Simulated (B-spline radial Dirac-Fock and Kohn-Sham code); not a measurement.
# Characteristic X-ray lines: Rn⁴⁺

System: radon as Rn⁴⁺ in the configuration [Xe] 4f14 5d10 6s2 6p2.

These are calculated numbers from a radial B-spline solver; the model is relaxed Dirac-Fock hole states (ΔSCF) with Breit and QED corrections and a finite nucleus. A line energy is the difference of two single-hole energies; the list is a selection of electric-dipole transitions between resolved j subshells. No correlation.

```csv
line,energy (eV),wavelength (Å)
Kβ2',97595.1,0.12704
Kβ2'',97437.7,0.12724
Kβ1,94855.6,0.13071
Kβ3,94234.6,0.13157
Kα1,83780.9,0.14799
Kα2,81062.0,0.15295
Lγ4,17927.0,0.69161
Lγ6,17282.8,0.71739
Lγ3,17258.0,0.71842
Lγ2,17100.7,0.72503
Lγ1,16765.5,0.73952
Lγ5,16232.0,0.76383
```
